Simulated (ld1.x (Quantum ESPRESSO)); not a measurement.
**Scattering properties, PAW potential for hydrogen**

```json
{
 "Element": "H (Z = 1)",
 "Generator": "ld1.x (Quantum ESPRESSO) 7.5",
 "Type": "PAW",
 "Functional": "revPBE",
 "Relativity": "scalar-relativistic",
 "Frozen core": "none",
 "Valence charge": "1",
 "Reference configuration": "1s1",
 "Partial waves": "1s (bound): rcut 0.70, rcutus 0.80 bohr; 1s channel at 1.35 Ry: rcut 0.70, rcutus 0.80 bohr; 2p channel at 0.5 Ry: rcut 0.60, rcutus 0.80 bohr; 2p channel at 2.4 Ry: rcut 0.60, rcutus 0.80 bohr",
 "Local potential": "all-electron potential smoothed inside 0.60 bohr (lloc = -1)",
 "Core correction": "none",
 "Augmentation charge": "PSQ, inside the norm-conserving radii"
}
```

The phase is arctan(r·u′/u) with u = r·R(r), unwrapped; energies in Ry, scanned from -2 to 5 Ry. A pole is an energy at which the radial function vanishes at the test radius. The pseudo phase is shifted by a multiple of π to meet the all-electron one at the reference energy, and phase errors are pseudo minus all-electron; the curves can meet again beyond the range given. Levels narrower than the energy grid can be missing from the lists of poles.

```tsv
channel	radius (bohr)	reference energy (Ry)	poles, all-electron	poles, pseudo	unbroken range about the reference energy with phases within 0.05 rad	phase error 1 Ry above the reference energy (rad)
s	0.90	-0.48	none	none	the whole range	+0.000
p	0.90	0.50	none	none	the whole range	+0.000
```

Phases in the s channel:

| E (Ry) | all-electron | pseudo |
| --- | --- | --- |
| -2.00 | 0.618 | 0.618 |
| -1.76 | 0.560 | 0.560 |
| -1.52 | 0.496 | 0.496 |
| -1.28 | 0.423 | 0.423 |
| -1.04 | 0.342 | 0.342 |
| -0.80 | 0.252 | 0.252 |
| -0.56 | 0.153 | 0.153 |
| -0.32 | 0.045 | 0.046 |
| -0.08 | -0.068 | -0.068 |
| 0.16 | -0.186 | -0.186 |
| 0.40 | -0.305 | -0.305 |
| 0.64 | -0.421 | -0.421 |
| 0.88 | -0.533 | -0.533 |
| 1.12 | -0.638 | -0.638 |
| 1.36 | -0.735 | -0.735 |
| 1.60 | -0.822 | -0.822 |
| 1.84 | -0.901 | -0.901 |
| 2.08 | -0.972 | -0.972 |
| 2.32 | -1.035 | -1.035 |
| 2.56 | -1.091 | -1.091 |
| 2.80 | -1.141 | -1.141 |
| 3.04 | -1.187 | -1.187 |
| 3.28 | -1.227 | -1.227 |
| 3.52 | -1.264 | -1.264 |
| 3.76 | -1.297 | -1.297 |
| 4.00 | -1.327 | -1.327 |
| 4.24 | -1.355 | -1.355 |
| 4.48 | -1.380 | -1.381 |
| 4.72 | -1.404 | -1.404 |
| 4.96 | -1.426 | -1.426 |

The run behind this took 0.37 s of wall time on one thread (processor not recorded).
